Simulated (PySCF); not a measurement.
C3H9Ge, charge +1, singlet, at a GFN2-xTB geometry (a state made from the parent by changing its charge); PBE/3-21G (PySCF).

PySCF was given this input:
```python
from pyscf import gto, scf, dft

mol = gto.M(
    atom='''
C     2.24179960    0.95467985   -0.30867039
C     1.59912706   -0.22662882    0.25093381
C     0.60594374   -0.20521044    1.20547533
Ge   -1.02886502   -0.15190208   -0.23707568
H     3.30600160    0.91695911   -0.05305008
H     1.82214256    1.88668458    0.06494793
H     2.22196757    0.92946703   -1.40174215
H     1.93871457   -1.18624272   -0.12979799
H     0.38988272   -1.11917883    1.75162660
H     0.44296562    0.71536734    1.76117375
H    -0.86239139   -1.33011980   -1.14172615
H    -0.87414516    1.17737129   -0.90595940
H    -2.14267976   -0.26648479    0.75451655
''',
    basis='3-21g',
    charge=1,
    verbose=4,
)

mf = dft.RKS(mol)
mf.xc = 'pbe'
mf.grids.prune = dft.gen_grid.sg1_prune
mf.kernel()
mf.analyze()
```

It wrote (shortened):

```
PySCF version 2.14.0

[INPUT] verbose = 4
[INPUT] num. atoms = 13
[INPUT] num. electrons = 58
[INPUT] charge = 1
[INPUT] spin (= nelec alpha-beta = 2S) = 0
[INPUT] symmetry False subgroup None
[INPUT] Mole.unit = angstrom
[INPUT] Symbol           X                Y                Z      unit          X                Y                Z       unit  Magmom
[INPUT]  1 C      2.241799600000   0.954679850000  -0.308670390000 AA    4.236387270160   1.804083453141  -0.583302499863 Bohr   0.0
[INPUT]  2 C      1.599127060000  -0.226628820000   0.250933810000 AA    3.021912181781  -0.428266401733   0.474196176294 Bohr   0.0
[INPUT]  3 C      0.605943740000  -0.205210440000   1.205475330000 AA    1.145067715495  -0.387791529501   2.278018223620 Bohr   0.0
[INPUT]  4 Ge    -1.028865020000  -0.151902080000  -0.237075680000 AA   -1.944273106945  -0.287053328952  -0.448008105995 Bohr   0.0
[INPUT]  5 H      3.306001600000   0.916959110000  -0.053050080000 AA    6.247437591374   1.732801585325  -0.100250122086 Bohr   0.0
[INPUT]  6 H      1.822142560000   1.886684580000   0.064947930000 AA    3.443350398314   3.565317139640   0.122733800057 Bohr   0.0
[INPUT]  7 H      2.221967570000   0.929467030000  -1.401742150000 AA    4.198910164965   1.756438128513  -2.648908760759 Bohr   0.0
[INPUT]  8 H      1.938714570000  -1.186242720000  -0.129797990000 AA    3.663639571004  -2.241673858059  -0.245282652619 Bohr   0.0
[INPUT]  9 H      0.389882720000  -1.119178830000   1.751626600000 AA    0.736771561500  -2.114941473111   3.310094546503 Bohr   0.0
[INPUT] 10 H      0.442965620000   0.715367340000   1.761173750000 AA    0.837083704398   1.351848351059   3.328136045273 Bohr   0.0
[INPUT] 11 H     -0.862391390000  -1.330119800000  -1.141726150000 AA   -1.629683539283  -2.513562134861  -2.157549732754 Bohr   0.0
[INPUT] 12 H     -0.874145160000   1.177371290000  -0.905959400000 AA   -1.651894945514   2.224909285026  -1.712015145975 Bohr   0.0
[INPUT] 13 H     -2.142679760000  -0.266484790000   0.754516550000 AA   -4.049077919049  -0.503583269462   1.425829635952 Bohr   0.0

nuclear repulsion = 262.18696576661
number of shells = 43
number of NR pGTOs = 126
number of NR cGTOs = 67
basis = 3-21g
ecp = {}

******** <class 'pyscf.dft.rks.RKS'> ********
method = RKS
initial guess = minao
damping factor = 0
level_shift factor = 0
DIIS = <class 'pyscf.scf.diis.CDIIS'>
diis_start_cycle = 1
diis_space = 8
diis_damp = 0
SCF conv_tol = 1e-09
SCF conv_tol_grad = None
SCF max_cycles = 50
direct_scf = True
direct_scf_tol = 1e-13
XC library pyscf.dft.libxc version 7.1.2
    S. Lehtola, C. Steigemann, M. J. T. Oliveira, and M. A. L. Marques,  SoftwareX 7, 1–5 (2018)
XC functionals = pbe
    J. P. Perdew, K. Burke, and M. Ernzerhof,  Phys. Rev. Lett. 77, 3865 (1996)
    J. P. Perdew, K. Burke, and M. Ernzerhof,  Phys. Rev. Lett. 78, 1396 (1997)
    J. P. Perdew, K. Burke, and M. Ernzerhof,  Phys. Rev. Lett. 77, 3865 (1996)
    J. P. Perdew, K. Burke, and M. Ernzerhof,  Phys. Rev. Lett. 78, 1396 (1997)
radial grids:
    Treutler-Ahlrichs [JCP 102, 346 (1995); DOI:10.1063/1.469408] (M4) radial grids

becke partition: Becke, JCP 88, 2547 (1988); DOI:10.1063/1.454033
pruning grids: <function sg1_prune>
grids dens level: 3
symmetrized grids: False
atomic radii adjust function: <function treutler_atomic_radii_adjust>
small_rho_cutoff = 0
Set gradient conv threshold to 3.16228e-05
Initial guess from minao.
Traceback (most recent call last):
  File "input.py", line 27, in <module>
  File "<string>", line 2, in kernel
  File "site-packages/pyscf/scf/hf.py", line 2099, in scf
  File "site-packages/pyscf/scf/hf.py", line 132, in kernel
  File "site-packages/pyscf/dft/rks.py", line 70, in get_veff
  File "site-packages/pyscf/dft/rks.py", line 506, in initialize_grids
  File "site-packages/pyscf/dft/gen_grid.py", line 653, in build
  File "<string>", line 6, in gen_atomic_grids
  File "site-packages/pyscf/dft/gen_grid.py", line 318, in gen_atomic_grids
  File "site-packages/pyscf/dft/gen_grid.py", line 81, in sg1_prune
IndexError: index 32 is out of bounds for axis 0 with size 19
```

The input was rejected before any calculation.
